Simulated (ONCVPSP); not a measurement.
**How hard is this Rh ONCV potential?**

rhodium (Rh), optimised norm-conserving Vanderbilt (ONCV), made with ONCVPSP 4.0.1 (LDA (Perdew-Zunger), scalar-relativistic). Core [Ar] 3d10, reference 4s2 4p6 4d8 5s1. Waves: 4s+5s: rc 1.55 bohr, ncon 5, nbas 8, qcut 8 1/bohr, 2 projectors; 4p: rc 1.85 bohr, ncon 4, nbas 8, qcut 7 1/bohr, 1 projector; 4d: rc 1.25 bohr, ncon 4, nbas 9, qcut 7.3 1/bohr, 1 projector. Local part: polynomial inside 1.15 bohr (lpopt 1, dvloc0 0 Ha). Core correction: none.

Question: For each optimised wave give the share of its norm inside rc, the residual kinetic energy above qcut (Ha) and the cutoffs (Ha) for errors of 10, 1, 0.1 and 0.01 mHa per electron.

Answer:

```
wave  norm inside rc  residual KE  10 mHa  1 mHa  0.1 mHa  0.01 mHa
  4s           0.941      9.0e-05    21.4   26.8     31.7      67.8
  5s           0.045      2.7e-05    16.0   23.5     28.9      42.4
  4p           0.956      7.4e-07    13.1   16.6     19.6      22.2
  4d           0.385      1.2e-03    20.8   27.4    116.6     193.7
```

The occupied waves need 27 Ha and 117 Ha for 1 and 0.1 mHa.

Timing: the ONCVPSP run behind this took 3.3 s on one thread (processor not recorded).
